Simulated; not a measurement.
**Ligand exchange: GeH3Br + GaH2(SH) → GeH3(SH) + GaH2Br**

Species: GeH3Br `[GeH3][Br]`, singlet; GaH2(SH), singlet; GeH3(SH), singlet; GaH2Br `[GaH2][Br]`, singlet. The partners trade Br for SH: Ge–Br and Ga–SH bonds give way to Ge–SH and Ga–Br.

Shapes, held fixed at every level: PBE0-D4/def2-TZVP. Programs: an electronic-structure code. The zero-point and thermal change to 298 K, harmonic and unscaled (PBE0-D4/def2-TZVP), is -0.5 kJ/mol.

Task: Estimate ΔH(298 K) of this reaction.

Result: The highest level, CCSD(T)/def2-TZVPP, gives ΔH(298 K) = -1.4 kJ/mol; the levels span -4.8 to +0.9. That is about zero within the method's error. They disagree on the sign: 2 of 8 are positive. The column of differences is taken from that level and isn't an error. No measured value is set beside it here. Relativity is left out for Br, Ga, Ge. Outer-core shells of Br, Ga, Ge are correlated, in sets that cover them unevenly. Core time is wall time times threads, on shared x86 and Arm servers, and rough.

```csv
level,kind,ΔH(298 K) (kJ/mol),less CCSD(T)/def2-TZVPP,core time (sum over the molecules)
HF/def2-SVP,Hartree–Fock,-4.8,-3.4,–
PBE-D4/def2-TZVPP,GGA,+0.9,+2.3,11 s
r2SCAN-D4/def2-TZVPP,meta-GGA,+0.2,+1.6,22 s
B3LYP-D4/def2-TZVPP,global hybrid,-0.4,+1.0,17 s
wB97M-V/def2-TZVPP,range-separated hybrid,-0.9,+0.5,48 s
B2PLYP/def2-TZVPP,double hybrid,-0.8,+0.6,21 s
MP2/def2-SVP,perturbation theory,-0.7,+0.7,–
CCSD(T)/def2-TZVPP,coupled cluster or CI,-1.4,0.0,1.7 min
```

Cost: 32 timed runs behind this (inputs of 4 to 6 atoms) took 0.75 to 33 s of wall time each (median 2.3 s), on 2 to 4 threads of Arm Neoverse V2 (where recorded). Of these: CCSD(T)/def2-SVP single point (4 runs), 0.85 to 1.6 s each; PBE0-D4/def2-TZVP vibrational analysis (4 runs), 21 to 33 s each. The times give a sense of scale, and aren't a controlled comparison. Some hosts were shared, so the times are rough. The program was a development build.
